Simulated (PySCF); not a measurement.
F6Ga2, singlet, at a GFN2-xTB geometry (such geometries of metal compounds can be far from the true shape).

Here is a job for PySCF.
```python
from pyscf import gto, scf, dft

mol = gto.M(
    atom='''
Ga    1.49344087   -0.01219312    0.00487667
Ga   -1.49344087    0.01219312   -0.00487667
F     0.00997629    1.22366173    0.00435718
F     2.24652535   -0.02381665    1.54492966
F     2.25665567   -0.01294933   -1.53022501
F    -0.00997629   -1.22366173   -0.00435718
F    -2.25665567    0.01294933    1.53022501
F    -2.24652535    0.02381665   -1.54492966
''',
    basis='sto-3g',
    verbose=4,
)

mf = dft.RKS(mol)
mf.xc = 'b97-1'
mf.kernel()
mf.analyze()
```

Question: What is the computed total energy (B97-1/STO-3G (PySCF))?

Answer: -4394.6542 Eh

Question: Give the HOMO-LUMO gap at the level B97-1/STO-3G.

Answer: 4.24 eV

Question: What number of basis functions does B97-1/STO-3G give?

Answer: 66

Question: What is the computed nuclear repulsion energy (B97-1/STO-3G)?

Answer: 1161.3499 Eh
